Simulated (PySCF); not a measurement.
H3Si, doublet, at a GFN2-xTB geometry. Base run: DF-PBE0/aug-cc-pVTZ (PySCF).

The PySCF input:
```python
from pyscf import gto, scf, dft
import numpy

mol = gto.M(
    atom='''
Si    0.001724    0.000466    0.056068
H    -0.010252    1.411631   -0.273345
H     1.216916   -0.707481   -0.293446
H    -1.230798   -0.710680   -0.218166
''',
    basis='aug-cc-pvtz',
    charge=0,
    spin=1,
    verbose=4,
)
print('smallest overlap eigenvalue', numpy.linalg.eigvalsh(mol.intor('int1e_ovlp'))[0])

mf = dft.UKS(mol)
mf.xc = 'pbe0'
mf = mf.density_fit(auxbasis='def2-universal-jkfit')
mf.kernel()
```

Variants of this job, named by their change (the threshold rows call `scf.addons.remove_linear_dep_(mf, threshold=t, lindep=t)`, with both arguments set to the listed value):

```json
[
 {"change": "base", "ΔE vs base (mEh)": "0.000", "basis functions": "119", "orbitals kept": "119", "dipole (D)": "0.20", "SCF cycles": "8", "outcome": "converged"},
 {"change": "remove_linear_dep_ threshold = 1e-3", "ΔE vs base (mEh)": "-", "basis functions": "119", "orbitals kept": "-", "dipole (D)": "-", "SCF cycles": "50", "outcome": "not converged"},
 {"change": "remove_linear_dep_ threshold = 1e-2", "ΔE vs base (mEh)": "-", "basis functions": "119", "orbitals kept": "-", "dipole (D)": "-", "SCF cycles": "50", "outcome": "not converged"},
 {"change": "remove_linear_dep_ threshold = 1e-8", "ΔE vs base (mEh)": "0.000", "basis functions": "119", "orbitals kept": "119", "dipole (D)": "0.20", "SCF cycles": "8", "outcome": "converged"},
 {"change": "remove_linear_dep_ threshold = 1e-4", "ΔE vs base (mEh)": "0.000", "basis functions": "119", "orbitals kept": "119", "dipole (D)": "0.20", "SCF cycles": "8", "outcome": "converged"},
 {"change": "remove_linear_dep_ threshold = 1e-6", "ΔE vs base (mEh)": "0.000", "basis functions": "119", "orbitals kept": "119", "dipole (D)": "0.20", "SCF cycles": "8", "outcome": "converged"},
 {"change": "cart = on", "ΔE vs base (mEh)": "-0.580", "basis functions": "134", "orbitals kept": "134", "dipole (D)": "0.20", "SCF cycles": "8", "outcome": "converged"},
 {"change": "remove_linear_dep_ threshold = 1e-5", "ΔE vs base (mEh)": "0.000", "basis functions": "119", "orbitals kept": "119", "dipole (D)": "0.20", "SCF cycles": "8", "outcome": "converged"},
 {"change": "uncontracted = on (with basis='unc-aug-cc-pvtz')", "ΔE vs base (mEh)": "-2.193", "basis functions": "150", "orbitals kept": "150", "dipole (D)": "0.20", "SCF cycles": "8", "outcome": "converged"}
]
```

Open shells are given as the SCF converged; they aren't shown to be the lowest states, and a large step between rows can be another state.
